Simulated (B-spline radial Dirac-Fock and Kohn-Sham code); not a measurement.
## Energy-loss ionisation edge M4 of Ts

System: atomic tennessine in the configuration [Rn] 5f14 6d10 7s2 7p5 (predicted ground configuration). The computed values come from a B-spline atomic structure program: the first Born approximation with generalised oscillator strengths from a Dirac-Hartree-Slater potential (longitudinal and transverse terms; continuum final states only, so no white lines or fine structure). The edge is taken at 7546.0 eV (orbital energy of the model).

Edge shape dσ/dE in barn per eV:

```tsv
E − edge (eV)	60 kV, 50 mrad	100 kV, 5 mrad	200 kV, 5 mrad
1	0.00295	5.94e-05	0.000128
3	0.00709	0.000154	0.000343
6	0.0303	0.000688	0.00157
10	0.0748	0.00172	0.00394
15	0.0629	0.00144	0.00331
20	0.0542	0.00124	0.00284
30	0.0497	0.00114	0.00260
40	0.0493	0.00111	0.00252
50	0.0498	0.00110	0.00246
65	0.0464	0.00104	0.00235
80	0.0453	0.00102	0.00231
100	0.0444	0.000997	0.00227
125	0.0433	0.000972	0.00221
150	0.0426	0.000955	0.00217
200	0.0413	0.000922	0.00210
250	0.0400	0.000891	0.00202
300	0.0387	0.000860	0.00196
```

For the first setting the maximum lies 10 eV above the edge. The intensity 300 eV above the edge is 52 % of the maximum.
